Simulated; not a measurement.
Input (BLYP/def2-TZVPD):

Input:
```yaml
crystal:
  periodic: [false, false, false]
  atoms:
    - {symbol: Fe, position_ang: [-0.00000000, -0.00000000, -0.45937553]}
    - {symbol: F, position_ang: [0.00000000, 0.00000000, 1.32708485]}
basis:
  gaussian:
    orbitals: def2-TZVPD
hamiltonian:
  xc: {name: BLYP}
magnetization: {spin_polarized: true, initial_magnetization: 5}
output: {forces: true}
```

End of the output:

```
integrals: 0.02 GiB planned
659 factors; their error is unknown
mean field: 0.23 GiB planned
mean field evaluation 1: about -37104.0638 eV, gradient 3.6e1 eV
mean field evaluation 2: about -37069.4456 eV, gradient 1.2e2 eV
mean field evaluation 4: about -37106.8391 eV, gradient 9.4e0 eV
mean field evaluation 8: about -37107.1532 eV, gradient 1.1e-1 eV
mean field evaluation 16: about -37107.1430 eV, gradient 3.3e-5 eV
mean field evaluation 32: about -37107.1430 eV, gradient 5.6e-3 eV
mean field evaluation 64: about -37106.5271 eV, gradient 8.6e-1 eV
mean field -37107.14298678 eV, -1363.6623526393 hartree, gradient 3.3e-5 eV, S^2 8.753010; 12 other end points of the search recorded, 0 dependent functions left out
the calculation of the forces begins
reference -37107.14322976 eV, -1363.6623615685 hartree; 20, 15 occupied and 68, 73 virtual orbitals, 659 factors
Total energy: -37107.14322976 eV, -1363.6623615685 hartree
Atom 0 at    -0.000000    -0.000000    -0.459376 Å, force    -0.000000     0.000000    -0.221259 eV/Å
Atom 1 at     0.000000     0.000000     1.327085 Å, force     0.000000    -0.000000     0.221259 eV/Å
Dipole moment:    -0.000000     0.000000    -0.360369 e Å
```

The spin state was set by rule; other spins were not relaxed.
